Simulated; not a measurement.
A series at Si: from `C[Se][SiH]([Se]C)[Se]C`, ligands are replaced one by one, each step taking up H₂ and setting free `C[SeH]`; n counts the steps. PBE0-D4/def2-TZVP geometries. Each molecule was computed in one conformer, which needn't be the lowest.

```tsv
n	molecule	HOMO energy, ωB97M-V/def2-TZVPP (eV)
0	`C[Se][SiH]([Se]C)[Se]C`	-8.68
1	`C[Se][SiH2][Se]C`	?
2	`C[Se][SiH3]`	-8.77
3	SiH₄	-12.14
```

Task: By hand: fit a straight line y = ȳ + b (n − n̄) to the 3 given rows and predict n = 1.

Result: n̄ = 1.667, ȳ = -9.863; Σ(n − n̄)(y − ȳ) = -4.643, Σ(n − n̄)² = 4.667, so b = -0.995 eV a step. Prediction: -9.863 + (-0.995) × (-0.667) = -9.20 eV.

Task: By hand: compare with the computed value, -8.74 eV, and give the steps along the whole series.

Result: The line misses by 0.46 eV (computed minus predicted). Steps: -0.06, -0.03, -3.37 eV.

One step carries most of the change, so a line is a poor guide. The highest orbital can change its character along such a series. The miss is 13.3 % of the series' range.

Wall times of runs on species here: PBE0-D4/def2-TZVP vibrational analysis (2 runs), 9 s to 4 min each. They ran on 2 threads (processor not recorded). Development build of the program.
